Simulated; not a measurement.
```yaml
crystal:
  periodic: [false, false, false]
  atoms:
    - {symbol: S, position_ang: [-2.139132, -1.010092, 1.501951]}
    - {symbol: S, position_ang: [1.131878, -0.887453, -0.322951]}
    - {symbol: S, position_ang: [-1.992247, 1.759492, -1.764382]}
    - {symbol: S, position_ang: [1.122480, 2.233649, 1.126806]}
    - {symbol: Mg, position_ang: [-3.015078, -0.038047, -0.527293]}
    - {symbol: Mg, position_ang: [-0.874254, -2.214395, -0.205873]}
    - {symbol: Mg, position_ang: [-0.123649, 0.245647, 1.677029]}
    - {symbol: Mg, position_ang: [2.889366, 0.604558, 0.712387]}
    - {symbol: Mg, position_ang: [0.256777, 1.389679, -0.996103]}
    - {symbol: I, position_ang: [-2.662336, -2.210727, -2.272643]}
    - {symbol: I, position_ang: [5.406197, 0.127698, 1.071082]}
basis:
  gaussian: {orbitals: def2-TZVP, initial_orbitals: start.molden}
total_charge: 1
magnetization: {spin_polarized: true, initial_magnetization: 1}
hamiltonian: {xc: pbe0, dispersion: d4}
scf: {omitted_lower_state_checks: [starts]}
output: {orbitals: {seedname: orbitals}}
```

The file start.molden holds the orbitals of an earlier run on this structure, at another level or in another basis.

```sh
$ dft run in.yaml --threads 4 --pin off --events-out ev --progress --plain --max-ram 6963MiB
```

Task: Does this run fit into the memory that it is given?

Result: No. It has 408 basis functions, and the program plans for 8 GiB where 7 GiB are given.

Cost: the PBE0-D4/def2-TZVP single point behind this (11 atoms in its input) lasted 15 s of wall time on 4 threads of Arm Neoverse V1. The host was shared, so the time is rough. The program was a development build.
